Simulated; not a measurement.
Results of a calculation; reference values are marked as such.
Species: F2+. Configuration: [He] 2s1.75 2p3 3p0.25 (fractional occupations, a model configuration).

Code: a radial shooting solver on a logarithmic mesh with Libxc functionals. Model: scalar-relativistic Kohn-Sham, PBEsol, spin-unpolarised, spherical densities, finite nucleus; Fermi nuclear charge, rms radius 2.8976 fm.

Energy parts (eV):
| part | energy |
|---|---|
| total | -2634.321 |
| kinetic | 2633.064 |
| electron-nucleus | -6028.104 |
| Hartree | 995.726 |
| exchange-correlation | -235.007 |

Orbitals (lengths in bohr, moments of r in powers of bohr):
| orbital | occ. | eigenvalue (eV) | <r^2> | <1/r> | <r^4> |
|---|---|---|---|---|---|
| 1s | 2 | -712.5310 | 0.04204 | 8.620 | 0.004614 |
| 2s | 1.75 | -70.8829 | 0.9881 | 1.598 | 1.783 |
| 2p | 3 | -52.0716 | 0.9747 | 1.492 | 2.058 |
| 3s | 0 | -16.6923 | 9.697 | 0.4724 | 145.1 |
| 3p | 0.25 | -13.0627 | 12.28 | 0.4152 | 238.1 |
| 3d | 0 | -8.8873 | 16.52 | 0.3192 | 461.3 |

The highest occupied level is 3p at -13.063 eV. The configuration is held as typed, so some empty levels lie below it. The density falls to 0.001 e/bohr^3 at r = 2.91 bohr. The electron density at the nucleus is 464.9 e/bohr^3 (large components only).

Time and hardware: the run behind this took 0.05 s of wall time on one thread (processor not recorded).
